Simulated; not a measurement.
Values are calculated unless marked as measured or tabulated.
S, configuration [Ne] 3s2 3p4. Code: a radial shooting solver on a logarithmic mesh with Libxc functionals. Model: non-relativistic Kohn-Sham, exchange-only r2SCAN, spin-unpolarised, spherical densities, point nucleus; meta-GGA in the generalised Kohn-Sham scheme.

Unscreened Slater integrals over Kohn-Sham orbitals (cm^-1).

F0(3p,3p): 96015
F2(3p,3p): 47536
F0(3p,3s): 104420
G1(3p,3s): 67903
F0(3p,2p): 132690
F2(3p,2p): 19872
G0(3p,2p): 7674.9
G2(3p,2p): 7563.6
F0(3p,2s): 131460
G1(3p,2s): 5875.0
F0(3s,3s): 115200
F0(3s,2p): 153990
G1(3s,2p): 10315
F0(3s,2s): 152820
G0(3s,2s): 8280.5
F0(2p,2p): 455240
F2(2p,2p): 210880
F0(2p,2s): 431220
G1(2p,2s): 255650
F0(2s,2s): 415400

Derived for the open shells (J is the average intra-shell exchange parameter used in DFT+U). 3p: J = F2/5 = 9507 cm^-1; in LS coupling 1D lies 6 F2/25 = 11410 cm^-1 above 3P.

The calculation behind this took 0.06 s on one thread (processor not recorded).
